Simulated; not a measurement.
Computed with an electronic-structure code on PBE0-D4/def2-TZVP structures; ΔE is electronic, products minus reactants. CCSD(T)/CBS adds triple-zeta CCSD(T) − MP2 to the extrapolated MP2 energy (def2 sets, frozen cores). This one scheme is used for every species. DFT in def2-TZVPP. HSE06 is defined as in plane-wave codes. For Br outer-core shells are correlated without core-valence functions, which leaves a few kJ/mol of doubt a bond. Scalar relativity is left out up to krypton. One conformer a species, not always the lowest.

Reaction (ligand exchange at the Al–O bond): `C[O][Al]([SH])[Br]` + H₂S → `[SH][Al]([SH])[Br]` + CH₃OH

`C[O][Al]([SH])[Br]`:

```xyz
9

C    -0.154   -0.313    1.583
O    -0.216    0.306    0.327
Al    0.272   -0.072   -1.226
S    -0.099    1.326   -2.832
Br    1.309   -2.016   -1.664
H    -1.164   -0.450    1.979
H     0.335   -1.293    1.539
H     0.404    0.319    2.280
H    -0.688    2.192   -1.986
```

H₂S:

Z-matrix (Å, degrees):
```
S
H 1 1.341
H 1 1.341 2 92.3
```

`[SH][Al]([SH])[Br]`:

Cartesian coordinates in Å:
```
S 1.003 -1.509 -0.714
Al -0.013 -0.190 0.678
S -0.992 1.670 0.140
Br -0.054 -0.795 2.836
H 0.732 -0.732 -1.777
H -0.676 1.557 -1.162
```

CH₃OH:

```xyz
6

C     0.310   -0.151   -0.090
O    -0.588    0.601    0.694
H     1.271   -0.138    0.425
H     0.453    0.279   -1.089
H    -0.004   -1.196   -0.199
H    -1.443    0.605    0.258
```

```json
{"level": "HSE06-D4", "ΔE (kcal/mol)": "3.5"}
{"level": "BHLYP-D4", "ΔE (kcal/mol)": "6.9"}
```

(1) What does CCSD(T)/CBS give? (An estimate is asked.)

Largest T1 diagnostic among the species: 0.010.

Answers

(1) The program gave: +5.4 kcal/mol. The listed levels differ from it by -1.9, 1.5 kcal/mol.

At CCSD(T), def2-SVP lies +2.6 kcal/mol from the extrapolated value and def2-TZVPP +1.0 kcal/mol. In def2-TZVPP, CCSD(T) changes the Hartree–Fock value by −1.2 kcal/mol (the triples alone add −0.5 kcal/mol) and MP2 changes it by −1.7 kcal/mol.

CCSD(T)/CBS has its own doubt, a few kJ/mol and more with outer-core shells, so smaller differences from it don't rank the levels.

Wall-clock times of runs on species here (3 to 9 atoms): CCSD(T)/def2-SVP single point (4 runs), 0.15 to 6.5 s each; PBE0-D4/def2-TZVPP single point (4 runs), 0.25 to 4.6 s each; BHLYP-D4/def2-TZVPP single point (4 runs), 1.3 to 75 s each; PBE0-D4/def2-TZVP relaxation (4 runs), 0.6 to 45 s each; CCSD(T)/def2-TZVPP single point (4 runs), 0.3 s to 3 min each; PBE0-D4/def2-TZVP vibrational analysis (4 runs), 2.9 s to 2.5 min each. They ran on 2 to 4 threads (processor not recorded). The program was a development build.
